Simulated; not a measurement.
Coulomb parameter of the 5f shell of neutral americium in the model configuration [Rn] 5f6 6d1 7s2, as a second difference U = [E(n + 0.25) + E(n - 0.25) - 2 E(n)] / (0.25)^2 with all orbitals relaxed. "Bare": the charge of the atom changes with n. "Screened": the 6d shell takes up the change at fixed total charge, which measures U(5f,5f) + U(6d,6d) - 2 U(5f,6d). Method: Dirac Kohn-Sham, BLYP, spin-unpolarised, spherical densities, finite nucleus; open shells are shared between the two j in proportion to 2j + 1; Fermi nuclear charge, rms radius 5.9048 fm; computed with a radial shooting solver on a logarithmic mesh with Libxc functionals.

case                     configuration  E - E(n) (eV)
start                 [Rn] 5f6 6d1 7s2          0.000
bare +0.25         [Rn] 5f6.25 6d1 7s2         -1.099
bare -0.25         [Rn] 5f5.75 6d1 7s2          1.723
screened +0.25  [Rn] 5f6.25 6d0.75 7s2         -0.821
screened -0.25  [Rn] 5f5.75 6d1.25 7s2          0.985

U(bare) = 9.989 eV, U(screened by 6d) = 2.629 eV, against the Slater integral F0(5f,5f) = 19.102 eV with frozen orbitals. The step up makes a negative ion, whose loosely bound charge lowers the bare value.

Timing: 5 timed runs behind this took 0.2 s of wall time each, on one thread (processor not recorded).
